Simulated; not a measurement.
Q: The radon ion Rn57+, 29 electrons, occupied as [Ar] 3d10 4s1 (the NIST ground configuration). All-electron calculation, scalar-relativistic Kohn-Sham, LDA (Slater exchange, VWN5 correlation), spin-polarised, spherical densities, finite nucleus; open shells are filled with parallel spins first (spin-orbit coupling, left out, can overturn this in heavy ions); Fermi nuclear charge, rms radius 5.6915 fm. Program: a radial shooting solver on a logarithmic mesh with Libxc functionals. Some entries of the table are withheld. Estimate them.

orbital  occ.  eigenvalue (eV)  <1/r> (bohr^-1)
1s up       1        -101867.8            109.2
1s down     1        -101865.9            109.2
2s up       1        -21257.37            25.74
2s down     1        -21256.23            25.74
2p up       3        -18551.47            22.23
2p down     3        -18550.39            22.23
3s up       1        -7542.050            9.727
3s down     1        -7540.231            9.729
3p up       3        -6768.638            8.730
3p down     3        -6766.681            8.733
3d up       5        -6060.677            8.161
3d down     5        -6058.978            8.163
4s up       1              (1)            4.840
4s down     0              (2)            4.848
4p up       0              (3)            4.456
4p down     0              (4)            4.461
5s up       0        -2250.464            2.906
5s down     0        -2243.948            2.896

A: 
(1) 4s up eigenvalue (eV): -3762.386
(2) 4s down eigenvalue (eV): -3750.446
(3) 4p up eigenvalue (eV): -3466.716
(4) 4p down eigenvalue (eV): -3454.573

Cost: the calculation behind this took 0.17 s of wall time on one thread (processor not recorded).
